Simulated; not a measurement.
Program: an electronic-structure code.

input.yaml

```yaml
accuracy: low
crystal:
  lattice:
    - [8.987637, 0.0, 0.0]
    - [0.0, 8.987637, 0.0]
    - [0.0, 0.0, 8.987637]
  atoms:
    - { symbol: "N", position: [0.19008078, 0.32620445, 0.29243891] }
    - { symbol: "N", position: [0.20116914, 0.3171209, 0.17020913] }
    - { symbol: "N", position: [0.55618621, 0.29610897, 1.09990432] }
    - { symbol: "N", position: [0.48742272, 0.26620939, 1.00376735] }
    - { symbol: "N", position: [0.02205892, 0.93146862, 0.28608065] }
    - { symbol: "N", position: [0.14025947, 0.91128574, 0.30720975] }
    - { symbol: "N", position: [0.77876545, 0.35154851, 0.4058251] }
    - { symbol: "N", position: [0.78024816, 0.22987279, 0.40362207] }
    - { symbol: "N", position: [0.55044082, 0.82094674, 0.82254417] }
    - { symbol: "N", position: [0.60313102, 0.90511923, 0.75541487] }
    - { symbol: S, position: [0.16709144, 0.61337013, 0.63457572] }
    - { symbol: O, position: [0.19936269, 0.61062073, 0.79132663] }
    - { symbol: O, position: [0.01352885, 0.60463333, 0.57754439] }
    - { symbol: S, position: [0.90160702, 0.51238218, 0.95232126] }
    - { symbol: O, position: [0.88985216, 0.38252859, 0.85245548] }
    - { symbol: O, position: [0.93487582, 0.47992305, 1.10922013] }
    - { symbol: S, position: [0.39938652, 0.17528894, 0.5587697] }
    - { symbol: O, position: [0.36203773, 0.32656171, 0.60378321] }
    - { symbol: O, position: [0.46965543, 0.1481583, 0.41861094] }
    - { symbol: S, position: [0.05984793, 0.98968213, 0.88100674] }
    - { symbol: O, position: [0.14244456, 1.0030386, 0.74688547] }
    - { symbol: O, position: [-0.07298088, 0.89797021, 0.89686634] }
    - { symbol: S, position: [0.51440526, 0.59990065, 0.31678515] }
    - { symbol: O, position: [0.49925432, 0.71641833, 0.42958321] }
    - { symbol: O, position: [0.59022918, 0.63683834, 0.18083786] }
basis:
  ecutwfc: 420.0
kpoints:
  mp_grid: { grid: [1, 1, 1] }
hamiltonian:
  xc: pbesol
scf:
  occupations: { method: fermi_dirac, width: 0.05 }
  lower_state_search: "off"
  max_iter: 88
md:
  timestep: 1000.0
  n_steps: 25
  ensemble: nve
  temperature: 250.0
  initial_velocities: maxwell_boltzmann
  seed: 133903
```

Command:

```bash
$ dft run input.yaml --threads 1 --pin off --max-ram 3072MiB --backend cpu --events-out ev --progress --plain --runs-dir out
```

Problem. What happens when this is run, and what is wrong with the input?

Solution. The time step is many times too long. The program accepted the input, but its numbers aren't properties of this system. The calculation hadn't finished when its time ran out.

```
md step     0: t =     0.00 fs  T =   250.0 K  F+E_penalty+E_count = -13807.00572292 eV  E_kin = 0.775560 eV  conserved = -13806.23016292 eV  (11 SCF iters)
md step     1: t =  1000.00 fs  T = 1712000433.7 K  F+E_penalty+E_count = -13645.48723768 eV  E_kin = 5311036.181636 eV  conserved = 5297390.69439808 eV  (32 SCF iters)
```

The PBEsol dynamics run behind this (25 atoms in its input) was stopped at its time limit after 4.2 min of wall time on one thread of Intel Xeon Platinum 8488C (Sapphire Rapids), with a peak memory of 0.67 GiB. The host was shared with other jobs. The program was a development build.
